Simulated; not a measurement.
C$_{2}$H$_{3}$O$_{3}$Si (`[C]#C[Si](O)(O)O`) radical. Charge 0, multiplicity 2.

```xyz
9

C    -1.226    1.570   -1.931
C    -0.690    0.883   -1.087
Si    0.120   -0.155    0.191
O    -0.777   -1.479    0.465
O     1.593   -0.601   -0.325
O     0.265    0.692    1.567
H    -0.977   -2.055   -0.274
H     2.218    0.084   -0.566
H    -0.527    1.061    1.960
```

(1) List the harmonic frequencies (cm⁻¹, unscaled) at PBE0-D4/def2-TZVP. (Estimate.)

(2) Is this a minimum?

(3) Give the ideal-gas thermochemistry at 298.15 K and 1 bar (rigid rotor, harmonic oscillator; point group C3, symmetry number 3).

(4) Rotational constants (cm⁻¹)?

Answers

(1) The program gave: 91, 93, 154, 156, 257, 305, 305, 360, 360, 361, 614, 809, 809, 829, 853, 1007, 1008, 2160, 3930, 3930, 3932.

(2) Yes, all 21 modes are real.

(3) Zero-point energy 133.5 kJ/mol; H(298) − E = 158.2 kJ/mol; entropy 367.4 J/(mol·K), of which translation 166.7, rotation 104.4, vibration 90.5, electronic 5.8; G(298) − E = 48.7 kJ/mol. Modes under 100 cm⁻¹ are hindered rotations or soft bends, so the harmonic entropy is rough.

(4) 0.1325, 0.07655, 0.07653.

Wall-clock times of runs on this molecule (9 atoms): PBE0-D4/def2-TZVP relaxation, 32 s; PBE0-D4/def2-TZVP vibrational analysis, 2.6 min. They ran on one NVIDIA H100 GPU, with 2 threads of AMD EPYC 7R13. The hosts and some GPUs were shared, and the program was a development build.
